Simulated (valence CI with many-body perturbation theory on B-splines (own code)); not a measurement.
## Ds CIV: calculated level list

Calculated by valence CI with perturbative core correlation (CI+MBPT): five valence electrons over a frozen Dirac-Fock core [He], radial functions for each j: 11 s, 11 p, 10 d, 8 f, 5 g, 2 h, with the one-electron correlation potential Σ1, the two-electron term Σ2, the three-electron term Σ3, Breit, model QED; selected CI, second order for the rest, scaled by the run's own slope (own B-spline code, finite nucleus).

The last digits are not significant, and no measured levels were compared; by estimate large intervals hold to a few tenths of a per cent, small ones and those within an open d or f shell to about a per cent. Among the levels kept, up to 5000 cm⁻¹ of a level comes from second order outside the variational space, and about a tenth of that is noise between levels of different J, which matters for small intervals.

Levels 46 to 90 of 109, with energies above the lowest level, (2s^2 2p1/2^2 2p3/2) J=3/2. "Leading %" is the weight of the configuration and term that name the level; weights of strongly mixed levels are sums over their largest components and can fall short. In the jj column 3d3/2^4 stands for four electrons in 3d with j = 3/2. Lifetimes count E1, E2, E3, M1 and M2 decay at the calculated energies, and are blank where another channel may lead or the interval is too uncertain; long ones can be off by a factor of two.

| No. | Configuration | Term | J | E (Ry) | Leading % | Second component | Leading jj | Lifetime |
| --- | --- | --- | --- | --- | --- | --- | --- | --- |
| 46 | 2s2.2p2.3p | 2D° | 3/2 | 2332.6 | 52 | 22 % 2s2.2p2.3p 2P° | 2s^2 2p1/2 2p3/2 3p3/2 (100 %) | 6.83 fs |
| 47 | 2s2.2p2.3p | 4S° | 3/2 | 2336.2 | 36 | 18 % 2s2.2p2.3p 2D° | 2s^2 2p1/2 2p3/2 3p3/2 (100 %) | 7.09 fs |
| 48 | 2s2.2p2.3p | 2D° | 5/2 | 2336.5 | 68 | 14 % 2s2.2p2.3p 2F° | 2s^2 2p1/2 2p3/2 3p3/2 (100 %) | 6.85 fs |
| 49 | 2p5 | 2P° | 1/2 | 2339.6 | 100 |  | 2p1/2 2p3/2^4 (100 %) | 335 as |
| 50 | 2s2.2p2.3p | 2P° | 1/2 | 2340.1 | 88 | 8 % 2s2.2p2.3p 4D° | 2s^2 2p1/2 2p3/2 3p3/2 (100 %) | 5.62 fs |
| 51 | 2s2.2p2.3d | 4F | 5/2 | 2344.4 | 47 | 43 % 2s2.2p2.3d 2F | 2s^2 2p1/2 2p3/2 3d3/2 (100 %) | 1.03 fs |
| 52 | 2s2.2p2.3d | 4F | 3/2 | 2344.7 | 43 | 26 % 2s2.2p2.3d 2P | 2s^2 2p1/2 2p3/2 3d3/2 (100 %) | 284 as |
| 53 | 2s2.2p2.3d | 2G | 7/2 | 2345.3 | 59 | 25 % 2s2.2p2.3d 2F | 2s^2 2p1/2 2p3/2 3d3/2 (100 %) | 2.10 fs |
| 54 | 2s2.2p2.3d | 4D | 1/2 | 2345.9 | 73 | 17 % 2s2.2p2.3d 2P | 2s^2 2p1/2 2p3/2 3d3/2 (100 %) | 390 as |
| 55 | 2s2.2p2.3d | 2D | 5/2 | 2346.8 | 39 | 26 % 2s2.2p2.3d 2F | 2s^2 2p1/2 2p3/2 3d3/2 (100 %) | 85.1 as |
| 56 | 2s2.2p2.3d | 2D | 3/2 | 2347.2 | 48 | 20 % 2s2.2p2.3d 2P | 2s^2 2p1/2 2p3/2 3d3/2 (100 %) | 89.7 as |
| 57 | 2s2.2p2.3d | 2P | 1/2 | 2348.7 | 40 | 27 % 2s2.2p2.3d 2S | 2s^2 2p1/2 2p3/2 3d3/2 (100 %) | 89.1 as |
| 58 | 2s2.2p2.5s | 4P | 1/2 | 2368.4 | 45 | 33 % 2s2.2p2.5s 2S | 2s^2 2p1/2^2 5s (100 %) | 1.32 fs |
| 59 | 2s2.2p2.5p | 2P° | 1/2 | 2371.0 | 48 | 37 % 2s2.2p2.5p 4D° | 2s^2 2p1/2^2 5p1/2 (100 %) | 1.65 fs |
| 60 | 2s.2p3.3p | 4D | 7/2 | 2373.1 | 51 | 23 % 2s.2p3.3p 6P | 2s 2p1/2^2 2p3/2 3p3/2 (99 %) | 7.48 fs |
| 61 | 2s.2p3.3p | 2P | 3/2 | 2374.8 | 33 | 27 % 2s.2p3.3p 4P | 2s 2p1/2^2 2p3/2 3p3/2 (100 %) | 1.05 fs |
| 62 | 2s.2p3.3p | 4P | 5/2 | 2377.1 | 39 | 20 % 2s.2p3.3p 2D | 2s 2p1/2^2 2p3/2 3p3/2 (100 %) | 1.13 fs |
| 63 | 2s.2p3.3p | 2P | 1/2 | 2378.0 | 42 | 21 % 2s.2p3.3p 4P | 2s 2p1/2^2 2p3/2 3p3/2 (100 %) | 629 as |
| 64 | 2s.2p3.3d | 4D° | 5/2 | 2385.6 | 29 | 15 % 2s.2p3.3d 6D° | 2s 2p1/2^2 2p3/2 3d3/2 (100 %) | 957 as |
| 65 | 2s.2p3.3p | 2D | 5/2 | 2386.1 | 35 | 21 % 2s.2p3.3p 4P | 2s 2p1/2^2 2p3/2 3p3/2 (97 %) | 498 as |
| 66 | 2s.2p3.3d | 2F° | 7/2 | 2386.2 | 30 | 21 % 2s.2p3.3d 4F° | 2s 2p1/2^2 2p3/2 3d3/2 (100 %) | 1.71 fs |
| 67 | 2s.2p3.3d | 4D° | 3/2 | 2386.5 | 30 | 20 % 2s.2p3.3d 6D° | 2s 2p1/2^2 2p3/2 3d3/2 (100 %) | 518 as |
| 68 | 2s.2p3.3d | 4P° | 1/2 | 2387.6 | 46 | 22 % 2s.2p3.3d 6D° | 2s 2p1/2^2 2p3/2 3d3/2 (100 %) | 1.02 fs |
| 69 | 2s2.2p2.3d | 4D | 7/2 | 2387.9 | 48 | 37 % 2s2.2p2.3d 4F | 2s^2 2p1/2 2p3/2 3d5/2 (99 %) | 13.2 fs |
| 70 | 2s.2p3.3p | 2P | 3/2 | 2388.2 | 29 | 9 % 2s.2p3.3p 4D | 2s 2p1/2^2 2p3/2 3p3/2 (77 %) | 386 as |
| 71 | 2s2.2p2.3d | 2G | 9/2 | 2388.5 | 66 | 34 % 2s2.2p2.3d 4F | 2s^2 2p1/2 2p3/2 3d5/2 (100 %) | 216 fs |
| 72 | 2s.2p3.3p | 4P | 1/2 | 2389.0 | 32 | 26 % 2s.2p3.3p 2P | 2s 2p1/2^2 2p3/2 3p3/2 (94 %) | 691 as |
| 73 | 2s2.2p2.3d | 2F | 5/2 | 2389.7 | 42 | 23 % 2s2.2p2.3d 2D | 2s^2 2p1/2 2p3/2 3d5/2 (100 %) | 169 as |
| 74 | 2s2.2p2.3d | 2P | 3/2 | 2390.1 | 35 | 18 % 2s2.2p2.3d 4P | 2s^2 2p1/2 2p3/2 3d5/2 (77 %) | 214 as |
| 75 | 2s2.2p2.3d | 4P | 5/2 | 2391.3 | 41 | 38 % 2s2.2p2.3d 2D | 2s^2 2p1/2 2p3/2 3d5/2 (97 %) | 84.8 as |
| 76 | 2s2.2p2.3d | 2F | 7/2 | 2391.5 | 72 | 16 % 2s2.2p2.3d 4F | 2s^2 2p1/2 2p3/2 3d5/2 (100 %) | 81.4 as |
| 77 | 2s2.2p2.3d | 2D | 3/2 | 2393.3 | 58 | 25 % 2s2.2p2.3d 2P | 2s^2 2p1/2 2p3/2 3d5/2 (99 %) | 120 as |
| 78 | 2s2.2p2.3d | 2P | 1/2 | 2393.8 | 51 | 37 % 2s2.2p2.3d 2S | 2s^2 2p1/2 2p3/2 3d5/2 (94 %) | 124 as |
| 79 | 2s.2p3.3d | 2D° | 3/2 | 2397.7 | 41 | 17 % 2s.2p3.3d 4D° | 2s 2p1/2^2 2p3/2 3d3/2 (100 %) | 413 as |
| 80 | 2s.2p3.3d | 2F° | 5/2 | 2397.9 | 38 | 20 % 2s.2p3.3d 4G° | 2s 2p1/2^2 2p3/2 3d3/2 (100 %) | 632 as |
| 81 | 2s.2p3.3d | 2P° | 1/2 | 2399.3 | 43 | 43 % 2s.2p3.3d 4D° | 2s 2p1/2^2 2p3/2 3d3/2 (100 %) | 397 as |
| 82 | 2s2.2p2.5p | 2P° | 3/2 | 2416.0 | 37 | 19 % 2s2.2p2.5p 4D° | 2s^2 2p1/2^2 5p3/2 (100 %) | 5.42 fs |
| 83 | 2s2.2p2.5d | 2D | 3/2 | 2417.9 | 44 | 31 % 2s2.2p2.5d 4F | 2s^2 2p1/2^2 5d3/2 (100 %) | 1.51 fs |
| 84 | 2s2.2p2.5d | 2D | 5/2 | 2427.9 | 38 | 17 % 2s2.2p2.5d 4D | 2s^2 2p1/2^2 5d5/2 (100 %) | 537 as |
| 85 | 2s.2p3.3d | 4F° | 9/2 | 2428.2 | 52 | 23 % 2s.2p3.3d 6D° | 2s 2p1/2^2 2p3/2 3d5/2 (100 %) | 260 fs |
| 86 | 2s2.2p2.5f | 2F° | 5/2 | 2428.7 | 43 | 29 % 2s2.2p2.5f 4G° | 2s^2 2p1/2^2 5f5/2 (100 %) | 1.01 fs |
| 87 | 2s.2p3.3d | 2D° | 5/2 | 2431.1 | 29 | 16 % 2s.2p3.3d 4P° | 2s 2p1/2^2 2p3/2 3d5/2 (100 %) | 143 as |
| 88 | 2s.2p3.3d | 4D° | 7/2 | 2431.4 | 41 | 25 % 2s.2p3.3d 2F° | 2s 2p1/2^2 2p3/2 3d5/2 (98 %) | 97.3 as |
| 89 | 2s.2p3.3d | 2D° | 3/2 | 2432.7 | 31 | 19 % 2s.2p3.3d 4D° | 2s 2p1/2^2 2p3/2 3d5/2 (100 %) | 149 as |
| 90 | 2s2.2p2.5f | 2F° | 7/2 | 2432.9 | 37 | 16 % 2s2.2p2.5f 2G° | 2s^2 2p1/2^2 5f7/2 (96 %) | 1.32 fs |

Timing: the run behind this took 87 s of wall time on one thread of Arm Neoverse V1. The host was shared with other jobs, which can slow a run.
